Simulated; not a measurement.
The same substitution along the group B, Al, Ga, In.

Gas-phase electronic energies from the program, PBE0-D4/def2-TZVP geometries. CCSD(T)/CBS is the MP2 limit (def2-TZVPP, def2-QZVPP) plus CCSD(T) − MP2 in def2-TZVPP, frozen cores. DFT in def2-TZVPP. B3LYP here is the variant with VWN-RPA as its local correlation; programs differ in this. Elements past krypton have def2 core potentials. For Br, Ga, In outer-core shells are correlated without core-valence functions, which leaves a few kJ/mol of doubt a bond. Scalar relativity is left out up to krypton. One conformer a species, not always the lowest.

| reaction | B2PLYP (kJ/mol) | B3LYP-D4 (kJ/mol) | CCSD(T)/CBS(def2) (kJ/mol) |
| --- | --- | --- | --- |
| `CSB(Cl)Cl` + `OB(O)Br` → `COB(O)Br` + `SB(Cl)Cl` | 47 | 45 | 50 |
| `C[S][Al]([Cl])[Cl]` + `[OH][Al]([OH])[Br]` → `C[O][Al]([OH])[Br]` + `[SH][Al]([Cl])[Cl]` | 38 | 37 | 43 |
| `C[S][Ga]([Cl])[Cl]` + `[OH][Ga]([OH])[Br]` → `C[O][Ga]([OH])[Br]` + `[SH][Ga]([Cl])[Cl]` | 43 | 42 | 48 |
| `C[S][In]([Cl])[Cl]` + `[OH][In]([OH])[Br]` → `C[O][In]([OH])[Br]` + `[SH][In]([Cl])[Cl]` | 43 | 43 | 47 |

Largest T1 diagnostic: 0.015, for `C[O][In]([OH])[Br]`.

Wall times of runs on species here: PBE0-D4/def2-TZVP vibrational analysis (14 runs), 27 s to 9.2 min each. They ran on 2 to 4 threads of various AMD EPYC, Arm Neoverse and Intel Xeon processors (where recorded), plus one NVIDIA H100 GPU for one of the runs. Some shared hosts and GPUs; development build.
